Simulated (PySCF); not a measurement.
Species: AlBr₄ (charge -1).
Cartesian coordinates in Å at the PBE0-D3(BJ)/def2-SVP level; atoms count from 1:
```xyz
5
AlBr4 angstrom
Br    -1.817   -0.921   -1.115
Al     0.000    0.008   -0.007
Br    -0.339    2.286    0.300
Br     1.926   -0.319   -1.258
Br     0.247   -1.049    2.046
```

Computed at PBE0/pcSseg-1 (PySCF, non-relativistic), with Q(79Br) = 0.313 b: Br1, 79Br (I = 3/2): χzz = 226.4 MHz, η = 0.005.

Find the zero-field quadrupole resonance frequencies of 79Br at Br1.

From ν = (|χ|/2)√(1 + η²/3): ν = 113.2 MHz (bromine bonded to Al). For 81Br the ratio of quadrupole moments, 0.8354, gives 94.57 MHz.

Apply the simplest Townes–Dailey estimate (no s hybridisation, no π bonding), ionic character = 1 − χzz/χ0, where χ0 is the coupling for one missing p electron along the bond: 769.76 MHz for 79Br.

Br1 on Al2: 1 − (226.4)/(769.76) = 0.71. In this model a purely covalent bond gives χ0 and a free halide ion gives zero; s hybridisation or π bonding, where present, is counted here as ionic character.

In a crystal, neighbours and librations shift these lines. Isolated species at its PBE0-D3(BJ)/def2-SVP geometry, gas phase. The calculation is non-relativistic, for bromine too. The pcSseg-1 basis has no diffuse functions, a weakness for an anion. A larger basis could move these couplings by a tenth or more.

Run time: the PBE0/pcSseg-1 NMR shielding run behind this (5 atoms in its input) took 28 s of wall time on one thread (processor not recorded).
